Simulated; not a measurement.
fac-VBr3(py)3 (C₁₅H₁₅Br₃N₃V). Charge 0, multiplicity 3. Geometry PBE-D4/def2-SVP; atoms count from 1.

Cartesian coordinates in Å:
```
V -1.928 -0.333 0.247
Br -3.245 -1.249 -1.589
N -0.349 0.500 1.461
C 0.926 0.642 1.025
C 1.939 1.196 1.812
C 1.630 1.627 3.111
C 0.311 1.480 3.566
C -0.649 0.915 2.719
H 1.133 0.292 0.003
H 2.956 1.285 1.403
H 2.403 2.069 3.757
H 0.014 1.800 4.575
H -1.695 0.780 3.029
Br -2.709 -1.745 2.092
N -1.059 1.100 -1.240
C -0.710 0.742 -2.495
C -0.134 1.630 -3.411
C 0.088 2.958 -3.022
C -0.285 3.339 -1.726
C -0.851 2.387 -0.871
H -0.940 -0.293 -2.783
H 0.123 1.275 -4.420
H 0.533 3.685 -3.719
H -0.152 4.371 -1.370
H -1.196 2.655 0.139
Br -3.460 1.476 0.898
N -0.415 -1.952 -0.118
C 0.310 -2.402 0.935
C 1.271 -3.412 0.822
C 1.500 -4.002 -0.429
C 0.734 -3.560 -1.515
C -0.208 -2.544 -1.316
H 0.072 -1.955 1.910
H 1.821 -3.734 1.718
H 2.246 -4.802 -0.550
H 0.845 -4.003 -2.516
H -0.873 -2.218 -2.130
```

Single mean-field runs in def2-TZVP are fitted with def2-universal-jkfit.

(1) Estimate the Mulliken populations of the heavy atoms from the PBE0/def2-TZVP orbitals of the program.

(2) Where does the spin sit?

(3) And the Mayer bond orders between heavy atoms (over 0.3)?

## Answers

(1) 
```csv
atom,charge (e),spin (α − β),d electrons
V1,0.45,2.15,3.39
Br2,-0.40,-0.04,–
N3,-0.17,-0.06,–
C4,-0.01,0.02,–
C5,-0.11,-0.01,–
C6,-0.11,0.02,–
C7,-0.11,-0.01,–
C8,-0.01,0.02,–
Br14,-0.41,-0.03,–
N15,-0.11,-0.05,–
C16,0.02,0.02,–
C17,-0.14,-0.01,–
C18,-0.11,0.01,–
C19,-0.13,-0.01,–
C20,0.02,0.02,–
Br26,-0.42,-0.02,–
N27,-0.11,-0.05,–
C28,0.02,0.02,–
C29,-0.13,-0.01,–
C30,-0.11,0.01,–
C31,-0.14,-0.01,–
C32,-0.02,0.02,–
```
Mulliken values depend strongly on the basis.

(2) Summed by element: V 2.15, Br -0.09, N -0.16, C 0.10, H 0.00, of 2 unpaired in all. Largest on single atoms: V1 2.15, N3 -0.06, N27 -0.05.

(3) V1–Br2 0.95 (2.44 Å); V1–N3 0.43 (2.16 Å); V1–Br14 0.93 (2.45 Å); V1–N15 0.38 (2.24 Å); V1–Br26 0.91 (2.46 Å); V1–N27 0.38 (2.25 Å); N3–C4 1.29 (1.35 Å); N3–C8 1.36 (1.36 Å); C4–C5 1.45 (1.40 Å); C5–C6 1.41 (1.40 Å); C6–C7 1.43 (1.40 Å); C7–C8 1.41 (1.40 Å); N15–C16 1.37 (1.35 Å); N15–C20 1.33 (1.35 Å); C16–C17 1.46 (1.40 Å); C17–C18 1.44 (1.40 Å); C18–C19 1.43 (1.40 Å); C19–C20 1.44 (1.40 Å); N27–C28 1.32 (1.36 Å); N27–C32 1.39 (1.35 Å); C28–C29 1.45 (1.40 Å); C29–C30 1.43 (1.40 Å); C30–C31 1.44 (1.40 Å); C31–C32 1.46 (1.40 Å).
